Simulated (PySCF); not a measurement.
Computed magnetic data of one metal complex (SC-NEVPT2 in the d shell, PySCF, with spin-orbit coupling):

| T / K | χT / cm³ K mol⁻¹ | μeff / μB |
| --- | --- | --- |
| 2 | 1.808 | 3.80 |
| 5 | 1.808 | 3.80 |
| 10 | 1.808 | 3.80 |
| 20 | 1.808 | 3.80 |
| 30 | 1.808 | 3.80 |
| 50 | 1.809 | 3.80 |
| 75 | 1.810 | 3.80 |
| 100 | 1.810 | 3.81 |
| 150 | 1.812 | 3.81 |
| 200 | 1.813 | 3.81 |
| 250 | 1.814 | 3.81 |
| 300 | 1.815 | 3.81 |

Powder magnetisation at 2 K: 0.79 μB at 0.5 T, 1.45 μB at 1 T, 2.27 μB at 2 T, 2.63 μB at 3 T, 2.87 μB at 5 T, 2.92 μB at 7 T.

Task: Which of these complexes, all computed at model or optimised geometries, gave the data?
A. [Cr(SH)5]2- (d3, square pyramidal)
B. VBr2 (d3, linear)
C. [CoBr5]3- (d7, square pyramidal)
D. [Mo(NCS)6]3- (d3, octahedral)

Result: D. [Mo(NCS)6]3- (d3, octahedral) has NEVPT2: 2S+1 = 4, 3.81 μB at 300 K, 3.80 μB at 10 K, 2.92 μB at 7 T. The others: VBr2 (d3, linear) has NEVPT2: 2S+1 = 4, 3.80 μB at 300 K, 3.15 μB at 10 K, 1.90 μB at 7 T; [CoBr5]3- (d7, square pyramidal) has NEVPT2: 2S+1 = 4, 5.55 μB at 300 K, 4.17 μB at 10 K, 2.45 μB at 7 T; [Cr(SH)5]2- (d3, square pyramidal) has NEVPT2: 2S+1 = 4, 3.84 μB at 300 K, 3.81 μB at 10 K, 2.91 μB at 7 T.

The d shell alone is too small an active space for [Mo(NCS)6]3- (an active orbital has only 0.65 squared overlap with the free ion's shell): its levels, fitted parameters, g values and moments show what this model gives and aren't sound predictions.

Time and hardware: 4 timed runs behind this (inputs of 3 to 19 atoms) needed 13 s to 3.5 min of wall time each, on one thread of various Arm Neoverse and Intel Xeon processors. The hosts were shared, so the times are rough.
